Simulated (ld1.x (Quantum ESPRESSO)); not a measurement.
**Transferability test, ultrasoft potential for lawrencium (Lr)**

* Element: Lr
* Generator: ld1.x (Quantum ESPRESSO) 7.5
* Type: ultrasoft
* Functional: PBE
* Relativity: scalar-relativistic
* Frozen core: [Rn]
* Valence charge: 17
* Reference configuration: 5f14 6d0.5 7s1.5 7p1
* Partial waves: 7s (bound): rcut 2.85, rcutus 3.50 bohr; 7s channel at 1.75 Ry: rcut 2.85, rcutus 3.50 bohr; 7p (bound): rcut 3.20, rcutus 4.25 bohr; 7p channel at 0.75 Ry: rcut 3.20, rcutus 4.25 bohr; 6d (bound): rcut 2.05, rcutus 2.55 bohr; 6d channel at 4.65 Ry: rcut 2.05, rcutus 2.55 bohr; 5f (bound): rcut 0.70, rcutus 0.90 bohr; 5f channel at 1.4 Ry: rcut 0.70, rcutus 0.90 bohr
* Local potential: all-electron potential smoothed inside 4.05 bohr (lloc = -1)
* Core correction: none
* Augmentation charge: PSQ, inside the norm-conserving radii

Energies are relative to the spin-unpolarised reference configuration 5f14 6d0.5 7s1.5 7p1; without spin polarisation the order of configurations can differ from experiment.

(1) Give the all-electron excitation energy and the error of the potential for: 5f14 6d0 7s2 7p1; 5f14 6d0 7s2 7p0; 5f14 6d0 7s1 7p0; 5f14 6d0 7s0 7p0; 5f14 6d1 7s1 7p1; 5f14 6d0 7s0 7p3; 5f14 6d0 7s2 7p0.5.

Levels in the configuration 5f14 6d0 7s0 7p0:

| level | all-electron (eV) | pseudo (eV) |
| --- | --- | --- |
| 5f | -37.551 | -37.731 |

Answers

(1)

```json
{"valence configuration": "5f14 6d0 7s2 7p1", "charge": "0", "ΔE all-electron (eV)": "-1.824", "error AE − PS (meV)": "+4.7"}
{"valence configuration": "5f14 6d0 7s2 7p0", "charge": "+1", "ΔE all-electron (eV)": "2.038", "error AE − PS (meV)": "+1.1"}
{"valence configuration": "5f14 6d0 7s1 7p0", "charge": "+2", "ΔE all-electron (eV)": "16.855", "error AE − PS (meV)": "+30"}
{"valence configuration": "5f14 6d0 7s0 7p0", "charge": "+3", "ΔE all-electron (eV)": "38.760", "error AE − PS (meV)": "+295"}
{"valence configuration": "5f14 6d1 7s1 7p1", "charge": "0", "ΔE all-electron (eV)": "1.851", "error AE − PS (meV)": "-1.5"}
{"valence configuration": "5f14 6d0 7s0 7p3", "charge": "0", "ΔE all-electron (eV)": "8.230", "error AE − PS (meV)": "+86"}
{"valence configuration": "5f14 6d0 7s2 7p0.5", "charge": "+0.5", "ΔE all-electron (eV)": "-0.401", "error AE − PS (meV)": "+2.4"}
```

The run behind this took 2.7 s on one thread (processor not recorded).
